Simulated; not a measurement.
Db-, configuration [Rn] 5f14 6d4 7s2. Method: scalar-relativistic Kohn-Sham, PBEsol, spin-polarised, spherical densities, finite nucleus; open shells are filled with parallel spins first (spin-orbit coupling, left out, can overturn this in heavy ions); Fermi nuclear charge, rms radius 5.96 fm (estimated from 0.836 A^(1/3) + 0.57 fm); hard spherical wall at 20 bohr; computed with a radial shooting solver on a logarithmic mesh with Libxc functionals.

Local quantities along the radius. ELF = 1/(1 + alpha^2) is the electron localisation function; alpha = (tau - tau_W)/tau_unif compares the Pauli kinetic energy density with that of the uniform gas (summed over spins); r v_xc is r times the local exchange-correlation potential of spin up (hartree bohr). tau is taken from the large components.

r (bohr),ELF,alpha,r v_xc
0.0005664,1.000,0.01350,-0.1365
0.00067,1.000,0.01475,-0.1469
0.0007925,1.000,0.01626,-0.1590
0.0009375,1.000,0.01810,-0.1730
0.001118,1.000,0.02051,-0.1898
0.001322,0.999,0.02342,-0.2081
0.001564,0.999,0.02713,-0.2284
0.001851,0.999,0.03199,-0.2507
0.002189,0.999,0.03845,-0.2749
0.00259,0.998,0.04728,-0.3007
0.003063,0.996,0.05966,-0.3278
0.003624,0.994,0.07753,-0.3556
0.004287,0.989,0.1041,-0.3834
0.005111,0.979,0.1474,-0.4114
0.006047,0.956,0.2134,-0.4361
0.007153,0.907,0.3197,-0.4577
0.008461,0.806,0.4900,-0.4755
0.01001,0.642,0.7470,-0.4900
0.01184,0.464,1.075,-0.5031
0.01401,0.354,1.351,-0.5206
0.01657,0.342,1.387,-0.5541
0.0196,0.426,1.160,-0.6125
0.02337,0.579,0.8529,-0.6925
0.02765,0.702,0.6522,-0.7695
0.0327,0.751,0.5761,-0.8329
0.03869,0.714,0.6323,-0.8733
0.04576,0.578,0.8551,-0.8882
0.05414,0.404,1.213,-0.8918
0.06404,0.352,1.357,-0.9265
0.07575,0.468,1.067,-1.029
0.08961,0.637,0.7546,-1.150
0.1069,0.697,0.6600,-1.229
0.1264,0.587,0.8395,-1.229
0.1495,0.377,1.285,-1.189
0.1769,0.352,1.357,-1.231
0.2092,0.552,0.9010,-1.384
0.2475,0.699,0.6558,-1.500
0.2928,0.669,0.7039,-1.492
0.3464,0.451,1.103,-1.365
0.4097,0.289,1.567,-1.259
0.4886,0.453,1.098,-1.359
0.5779,0.631,0.7642,-1.463
0.6837,0.617,0.7882,-1.480
0.8087,0.521,0.9582,-1.423
0.9567,0.464,1.075,-1.355
1.132,0.480,1.041,-1.305
1.339,0.504,0.9920,-1.252
1.584,0.466,1.070,-1.178
1.873,0.376,1.289,-1.093
2.234,0.316,1.473,-1.022
2.643,0.346,1.376,-0.9823
3.126,0.422,1.170,-0.9459
3.698,0.447,1.112,-0.8939
4.374,0.375,1.290,-0.8174
5.174,0.239,1.785,-0.7151
6.121,0.115,2.774,-0.6030
7.241,0.048,4.445,-0.5091
8.565,0.022,6.603,-0.4427
10.21,0.013,8.598,-0.3957
12.08,0.010,10.08,-0.3648
14.29,0.006,12.47,-0.2991
16.91,0.002,21.55,-0.3124

On this mesh the ELF has minima near r = 0.017, 0.064, 0.18, 0.41, 2.2 bohr, which separate the shells, and maxima near 0.033 (0.75), 0.11 (0.70), 0.25 (0.70), 0.58 (0.63), 1.3 (0.50), 3.7 (0.45).

Self-consistent cycle (total energy in hartree, residual of the potential): 1: -39440.61664, 1e+01; 2: -39442.33565, 8e+00; 3: -39440.06763, 2e+00; 4: -39438.63698, 1e+00; 5: -39439.23869, 5e-01; 6: -39439.28398, 5e-01; 7: -39439.34761, 3e-01; 8: -39439.37872, 3e-02; 9: -39439.37931, 4e-03; 10: -39439.37937, 6e-03; 11: -39439.37940, 4e-03; 12: -39439.37940, 3e-04; 13: -39439.37940, 7e-04; 14: -39439.37940, 3e-05; 15: -39439.37940, 6e-07; 16: -39439.37940, 2e-06; 17: -39439.37940, 6e-08; 18: -39439.37940, 2e-08; 19: -39439.37940, 1e-08.

Time and hardware: the run behind this took 0.49 s of wall time on one thread of Arm Neoverse V2. The host was shared, so the time is rough.
